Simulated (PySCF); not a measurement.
GaH6NO2, neutral, multiplicity 1. Atoms are numbered in the order given.

```xyz
10

Ga    -0.3042    -0.1342     0.2747
H     -1.4621    -1.1224     0.6495
O      1.3918    -0.3150     0.9429
H      1.4309    -0.5885     1.8697
O     -0.7314     1.5873    -0.1565
H     -0.0797     2.2075     0.2022
N      0.3793    -0.6388    -1.6596
H     -0.0397    -1.4321    -2.1489
H      1.3808    -0.8156    -1.5336
H      0.2620     0.2047    -2.2281
```
Charge 0, spin multiplicity 1.

Coordinates come from a TPSSh-D3(BJ)/def2-SVP optimisation. The structure was generated by enumeration; whether it is a known compound was not checked. The values are those of a single conformer.

Computed with PBE/def2-TZVP in PySCF.

ESP charges are fitted to the potential on shells at 1.4 to 2.0 van der Waals radii. Atomic charges (e):

```csv
atom,ESP fit,Mulliken
Ga1,0.71,0.37
H2,-0.22,-0.10
O3,-0.78,?
H4,0.36,?
O5,-0.75,?
H6,0.37,?
N7,-0.50,?
H8,0.25,0.27
H9,0.27,0.28
H10,0.28,0.27
```

Q: Some entries are withheld; supply them. (The exact figures need the calculation; the answer reports its results.)

A: 
- O3, Mulliken: -0.58
- H4, Mulliken: 0.29
- O5, Mulliken: -0.57
- H6, Mulliken: 0.29
- N7, Mulliken: -0.52
